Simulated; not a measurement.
# Isomers

Structures of CH4BClSi, singlet, relaxed at PBE0-D4/def2-TZVP (vibrations not checked; lower isomers may exist, and structures with a doubtful reference or unclear bonds are left out). Program: an electronic-structure code. Basis: def2-TZVPP. Cores are frozen in the correlated methods. B3LYP uses VWN-RPA correlation.

**Question.** Rank them by CCSD(T) energy, lowest first, and give each one's height above the lowest. Links in brackets join atoms within 1.22 times the sum of their covalent radii (1.1 for two metals). (An estimate is asked for; the value comes from the calculation.)
A.
CH₄BClSi ([Cl][B]1[CH2][SiH2]1)
```
8
angstrom
Cl -2.4049 1.2451 -0.6270
B -1.0403 0.3909 -0.0049
C 0.3761 0.7685 0.3676
Si 0.1866 -1.0722 -0.2719
H 0.8888 1.6574 0.0070
H 0.7036 0.4950 1.3754
H 0.6140 -1.4961 -1.6282
H 0.6762 -1.9886 0.7820
```
B.
CH₄BClSi ([ClH][B]1[CH][SiH2]1)
```
8
angstrom
Cl -2.4572 1.6543 -0.4501
B -0.9302 0.4328 -0.1878
C 0.2524 0.5633 0.5366
Si 0.1495 -1.0867 -0.3197
H -3.1808 0.9116 -1.2145
H 0.9180 1.1192 1.1778
H 1.0272 -1.4102 -1.4820
H -0.0543 -2.3467 0.4527
```
C.
CH₄BClSi ([BH][Si]([CH3])[Cl])
```
8
angstrom
B -0.6542 1.8154 -0.7838
Si -0.5167 0.0296 -0.4095
C 0.6629 -0.7644 0.7858
Cl -1.2046 -1.2644 -1.8451
H -0.9942 2.9434 -0.8440
H 1.0420 -0.0056 1.4741
H 1.5060 -1.2137 0.2572
H 0.1588 -1.5403 1.3653
```
D.
a complex of CH₃BSi ([BH][C][SiH2]) + HCl
```
8
angstrom
B -1.0135 0.8683 -1.0969
C -0.2336 0.2668 -0.1699
Si 0.5712 -0.8167 0.8320
Cl 1.1878 2.9592 1.1464
H -1.6698 1.4411 -1.8833
H 0.5398 1.9975 0.5205
H 1.5409 -0.4110 1.8719
H 0.3901 -2.2851 0.7736
```

**Answer.** By the calculation: A (0.00 kcal/mol), C (19.72 kcal/mol), D (49.38 kcal/mol), B (64.95 kcal/mol). Heights count from the lowest.

**Question.** Do PBE-D4, r2SCAN-D4, PBE0-D4, B3LYP-D4, wB97M-V, HF, MP2 give the same order? (A judgement: the text doesn't fix the answer.)

**Answer.** By the calculation: All do.

The T1 diagnostic stays at or below 0.014. The restricted Hartree–Fock reference is unstable towards an unrestricted one at one or more of these structures.

For scale, one of the runs: CCSD(T)/def2-TZVPP, 202 basis functions, launched by `dft run in.yaml --threads 2 --pin off --events-out ev --progress --plain --max-ram 4352MiB`. The run took 69 s on 2 CPU threads of an Arm Neoverse V2 (shared host), with 2.4 GiB of host memory at its peak.
